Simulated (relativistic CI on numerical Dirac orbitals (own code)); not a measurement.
Method of calculation: Dirac-Coulomb-Breit CI, KLI orbitals optimised for each configuration, model QED, unscaled Slater integrals (own radial code, finite nucleus).

The strongest absorption lines from the ground level of an ion, among the configurations computed and to levels below about 10800 eV (vacuum wavelength in Å, gf): 1.5490 (0.071), 1.5901 (0.071), 2.1047 (0.19), 2.2115 (0.0011), 2.2643 (0.27), 4.1571 (0.00024), 9.8618 (0.81), 56.348 (0.048).

Problem. Which ion is it?
A. Pa79+
B. Db93+
C. Pa77+
D. Cf86+

Solution. A. Pa79+ has 12 electrons and the ground level 3s2 1S_0; the strongest line goes to 3s 3p 1P°_1. The pattern of lines fixes the number of electrons, and along that sequence the line energies rise steadily with the charge (about as its square where n changes within one kind of shell, about linearly where n is kept but much faster in heavy ions where fine structure, which grows about as Z⁴, sets the gap, and irregularly where shells cross), which fixes Z. Configurations outside the model, such as inner-shell arrays, can give stronger lines. At this charge energies of transitions that change n are usually good to better than 1 %, and those within a shell (Δn = 0) to a few per cent.

LS names give the leading component of a level, which can be under half, so a name can repeat, a term be missing and a line seem to break the LS rules.

The run behind this took 0.84 s on one thread (processor not recorded).
